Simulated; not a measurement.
Abridged output of a molecular run:

```
Functional definition: HF
1771 factors; integrals over basis functions are off by at most 9.6e-4 eV
mean field evaluation 1: about -18863.5272 eV, gradient 5.1e1 eV
mean field evaluation 2: about -18863.8055 eV, gradient 5.1e1 eV
mean field evaluation 4: about -18869.4546 eV, gradient 4.2e0 eV
mean field evaluation 8: about -18869.5621 eV, gradient 5.2e-1 eV
mean field evaluation 16: about -18869.5640 eV, gradient 2.2e-6 eV
mean field -18869.56396614 eV, -693.4436855057 hartree, gradient 2.2e-6 eV, S^2 0.000000; 0 other end points of the search recorded, 0 dependent functions left out
12 core orbitals not correlated: weight in the atoms' cores, before any rotation towards them, 1.000 or more for the frozen orbitals, at most 0.000 for the correlated occupied ones
reference -18869.56396614 eV, -693.4436855057 hartree; 20, 20 occupied and 237, 237 virtual orbitals, 1771 factors
second order -29.46281733 eV of doubles, -0.00000000 eV of singles
cycle   1  -29.25263936 eV  change    2.1e-1 eV  update   1.4e-1
cycle   2  -30.07406469 eV  change   -8.2e-1 eV  update   4.5e-2
cycle   3  -30.28366467 eV  change   -2.1e-1 eV  update   2.5e-2
cycle   4  -30.26385012 eV  change    2.0e-2 eV  update   6.7e-3
cycle   5  -30.25952144 eV  change    4.3e-3 eV  update   3.1e-3
cycle   6  -30.26117846 eV  change   -1.7e-3 eV  update   1.0e-3
cycle   7  -30.26100352 eV  change    1.7e-4 eV  update   4.4e-4
cycle   8  -30.26080878 eV  change    1.9e-4 eV  update   1.5e-4
cycle   9  -30.26085749 eV  change   -4.9e-5 eV  update   7.4e-5
cycle  10  -30.26090056 eV  change   -4.3e-5 eV  update   2.8e-5
perturbative correction -1.14299769 eV, -0.0420043903 hartree
Total energy: -18900.96786438 eV, -694.5977574800 hartree
```

Its atoms:

Z-matrix (Å, degrees):
```
Si
C 1 1.935
Sn 1 2.573 2 104.4
H 1 1.489 2 106.5 3 -120.9
H 1 1.490 2 107.9 3 123.5
O 2 1.207 1 122.2 3 8.9
H 2 1.115 1 119.0 3 -171.5
O 3 1.967 1 104.5 2 -35.0
H 3 1.712 1 111.7 2 82.8
H 3 1.703 1 115.4 2 -149.4
H 8 0.964 3 109.1 1 36.9
```

Problem. Which basis set was used?
A. def2-TZVPP
B. def2-TZVPPD
C. def2-QZVPP
D. cc-pV(D+d)Z

Solution. A. It gives 269 functions.

Problem. Write the keys of the input that set method, charge and spin (a neutral closed shell needs none for the last two).

Solution. 
```yaml
correlation: {method: ccsd_t}
```

Wall-clock time of a run on this molecule (11 atoms): CCSD(T)/def2-TZVPP single point, 4.6 min. It ran on 4 threads of Arm Neoverse V2. The host was shared, and the program was a development build.
